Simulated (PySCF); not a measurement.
FIn, charge +1, doublet, at a GFN2-xTB geometry (such geometries of metal compounds can be far from the true shape) (a state made from the parent by changing its charge; the spin is typed, not shown lowest) (all electrons, no relativity); PySCF with TPSS/STO-3G.

This input is right and runs as meant.

The PySCF input:
```python
from pyscf import gto, scf, dft

mol = gto.Mole()
mol.atom = '''
    In   -0.00000000   -0.00000000   -0.35495561
    F     0.00000000    0.00000000    1.93253608
'''
mol.basis = 'sto-3g'
mol.charge = 1
mol.spin = 1
mol.verbose = 4
mol.build()

mf = dft.UKS(mol)
mf.xc = 'tpss'
mf.kernel()
```

It converges to -5782.72040 Eh.

Edit:
```diff
-    F     0.00000000    0.00000000    1.93253608
+F     0.00000000    0.00000000    0.33129190
 '''
```

Q: Predict the outcome of the edited job.

A: Atom 2 was placed far too close to atom 1. The run ends without an error, but with the wrong result: -5768.80680 Eh against -5782.72040 Eh for the correct input (13.91 Eh). Signs: nuclear repulsion 340.06 Eh in place of 102.02 Eh; <S^2> 0.75 in place of 0.76; electrons on the grid 57.001 in place of 57.000.

Edit:
```diff
 mf.xc = 'tpss'
+mf.max_cycles = 200
+mf.conv_tol = 1e-2
 mf.kernel()
```

Q: What does the program do after this edit?

A: mf.max_cycles is no attribute (max_cycle is), and conv_tol is loose. The run ends without an error, but with the wrong result: -5782.70751 Eh against -5782.72040 Eh for the correct input (8.09 kcal/mol).

Edit:
```diff
 '''
-mol.basis = 'sto-3g'
+mol.basis = 'sto-g'
 mol.charge = 1
```

Q: What happens when this is run?

A: The basis name is misspelt as sto-g. The program stops before any SCF cycle: `pyscf.lib.exceptions.BasisNotFoundError: sto-g`.

Edit:
```diff
 mol.atom = '''
-    In   -0.00000000   -0.00000000   -0.35495561
-    F     0.00000000    0.00000000    1.93253608
+In   -0.00000000   -0.00000000   -0.67076889
+F     0.00000000    0.00000000    3.65196392
 '''
```

Q: What does the program do after this edit?

A: Coordinates in bohr were typed where the program reads ångström. The run ends without an error, but with the wrong result: -5782.64967 Eh against -5782.72040 Eh for the correct input (44.38 kcal/mol). Signs: nuclear repulsion 53.99 Eh in place of 102.02 Eh; <S^2> 0.75 in place of 0.76.

Edit:
```diff
 mf.xc = 'tpss'
+mf.grids.level = 0
 mf.kernel()
```

Q: What does the program do after this edit?

A: grids.level = 0 is too coarse. The run ends without an error, but with the wrong result: -5782.71090 Eh against -5782.72040 Eh for the correct input (5.96 kcal/mol). Signs: electrons on the grid 57.010 in place of 57.000.
